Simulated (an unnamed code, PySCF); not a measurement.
Reaction 4 R1 + R2 → P1 + P2 + 2 P3 + P4, each structure at its B3LYP-D3(BJ)/def2-TZVP stationary point, reached from a drawn start (curvature not checked).
P1: CH4 (SMILES C), charge 0, multiplicity 1.
R1: H2 (SMILES [H][H]), charge 0, multiplicity 1.
P2, HCl (SMILES Cl) (charge 0, multiplicity 1):
```xyz
2

Cl     0.000     0.000     0.641
H      0.000     0.000    -0.641
```
P3, HF (SMILES F) (charge 0, multiplicity 1):
```xyz
2

F      0.0000     0.0000     0.4622
H      0.0000     0.0000    -0.4622
```
P4, SiH4 (SMILES [SiH4]) (charge 0, multiplicity 1):
```json
[
 {"atom": "Si", "x (Å)": "0.0000", "y (Å)": "0.0000", "z (Å)": "0.0000"},
 {"atom": "H", "x (Å)": "0.8547", "y (Å)": "0.8547", "z (Å)": "0.8547"},
 {"atom": "H", "x (Å)": "-0.8547", "y (Å)": "-0.8547", "z (Å)": "0.8547"},
 {"atom": "H", "x (Å)": "-0.8547", "y (Å)": "0.8547", "z (Å)": "-0.8547"},
 {"atom": "H", "x (Å)": "0.8547", "y (Å)": "-0.8547", "z (Å)": "-0.8547"}
]
```
R2: CH3ClF2Si (SMILES C[Si](F)(F)Cl), charge 0, multiplicity 1.

P less R. No zero-point or thermal terms.

Correlated levels freeze the cores.

Run with the unnamed code with Gaussian orbitals; PySCF for the D3/D4 terms. Each number belongs to the level named beside it.

PBE/def2-TZVPP gives 70.67 kcal/mol for the reaction energy.

Task: How do the other levels lie against it? Give each less PBE: PBE-D3(BJ)/def2-TZVPP, r2SCAN/def2-TZVPP, B3LYP/def2-TZVPP, wB97M-V/def2-TZVPP, B2PLYP/def2-TZVPP, MP2/cc-pV(Q+d)Z, CCSD(T)/cc-pV(T+d)Z.

Result: PBE-D3(BJ)/def2-TZVPP 1.90; r2SCAN/def2-TZVPP 9.84; B3LYP/def2-TZVPP 0.54; wB97M-V/def2-TZVPP 6.65; B2PLYP/def2-TZVPP 3.74; MP2/cc-pV(Q+d)Z 10.54; CCSD(T)/cc-pV(T+d)Z 3.43 kcal/mol. 7 of 7 lie above PBE; the widest gap is to MP2/cc-pV(Q+d)Z.
